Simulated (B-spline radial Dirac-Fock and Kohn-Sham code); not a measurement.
## Magnetic form factor of the 4f shell of Ra²⁹⁺

System: the Ra²⁹⁺ ion, configuration 1s2 2s2 2p6 3s2 3p6 3d10 4s2 4p6 4d10 4f13.

Input file task.json (cfg lists n, l and occupation; rrms is the nuclear radius in fm):

```json
{"items": [{
  "Z": 88,
  "q": 29,
  "cfg": [[1, 0, 2], [2, 0, 2], [2, 1, 6], [3, 0, 2], [3, 1, 6], [3, 2, 10], [4, 0, 2], [4, 1, 6], [4, 2, 10], [4, 3, 13]],
  "A": 226,
  "rrms": 5.7211,
  "do": ["scatter"],
  "s": [0.0, 0.1, 0.11, 0.13, 0.16, 0.18, 0.22, 0.25, 0.3, 0.35, 0.41, 0.49, 0.57, 0.67, 0.79, 0.93, 1.09, 1.29, 1.51, 1.78, 2.09, 2.46, 2.89],
  "pz": [0, 0.1, 0.2, 0.3, 0.4, 0.5, 0.6, 0.8, 1.0, 1.2, 1.4, 1.6, 1.8, 2.0, 2.5, 3.0, 4.0, 5.0, 7.0, 10.0, 15.0, 20.0, 30.0, 40.0, 60.0, 100.0],
  "hv_scatter": [2000, 5000, 10000, 17479.3, 20000, 30000, 500000, 1000000]
}]}
```

Launch: `python xray_run.py task.json out`

Method: Dirac-Fock densities. Computed with a radial B-spline solver. ⟨j_K⟩ is the integral of the 4f radial density with the spherical Bessel function j_K(4πsr), s = sin θ/λ.

Hund's rules give S = 1/2, L = 3, J = 7/2 for 4f13, so g = 1.143, and the dipole approximation is F = ⟨j0⟩ + C₂⟨j2⟩ with C₂ = (2 − g)/g = 0.750.

| s (Å⁻¹) | ⟨j0⟩ | ⟨j2⟩ | ⟨j4⟩ | ⟨j6⟩ | F (dipole) |
| --- | --- | --- | --- | --- | --- |
| 0 | 1.0000 | 0.0000 | 0.0000 | 0.0000 | 1.0000 |
| 0.1 | 0.9887 | 0.0045 | 0.0000 | 0.0000 | 0.9921 |
| 0.11 | 0.9864 | 0.0054 | 0.0000 | 0.0000 | 0.9905 |
| 0.13 | 0.9810 | 0.0076 | 0.0000 | 0.0000 | 0.9867 |
| 0.16 | 0.9714 | 0.0114 | 0.0001 | 0.0000 | 0.9799 |
| 0.18 | 0.9640 | 0.0143 | 0.0001 | 0.0000 | 0.9747 |
| 0.22 | 0.9467 | 0.0211 | 0.0002 | 0.0000 | 0.9625 |
| 0.25 | 0.9317 | 0.0269 | 0.0003 | 0.0000 | 0.9519 |
| 0.3 | 0.9031 | 0.0379 | 0.0006 | 0.0000 | 0.9315 |
| 0.35 | 0.8705 | 0.0503 | 0.0011 | 0.0000 | 0.9082 |
| 0.41 | 0.8267 | 0.0665 | 0.0020 | 0.0000 | 0.8766 |
| 0.49 | 0.7620 | 0.0897 | 0.0039 | 0.0001 | 0.8293 |
| 0.57 | 0.6922 | 0.1136 | 0.0068 | 0.0003 | 0.7773 |
| 0.67 | 0.6012 | 0.1426 | 0.0118 | 0.0006 | 0.7081 |
| 0.79 | 0.4920 | 0.1736 | 0.0200 | 0.0015 | 0.6222 |
| 0.93 | 0.3720 | 0.2015 | 0.0324 | 0.0033 | 0.5232 |
| 1.09 | 0.2525 | 0.2202 | 0.0490 | 0.0069 | 0.4176 |
| 1.29 | 0.1359 | 0.2237 | 0.0706 | 0.0136 | 0.3037 |
| 1.51 | 0.0494 | 0.2076 | 0.0913 | 0.0238 | 0.2051 |

Radial moments of the shell: ⟨r²⟩ = 0.1537, ⟨r⁴⟩ = 0.03982, ⟨r⁶⟩ = 0.01574 in powers of bohr.
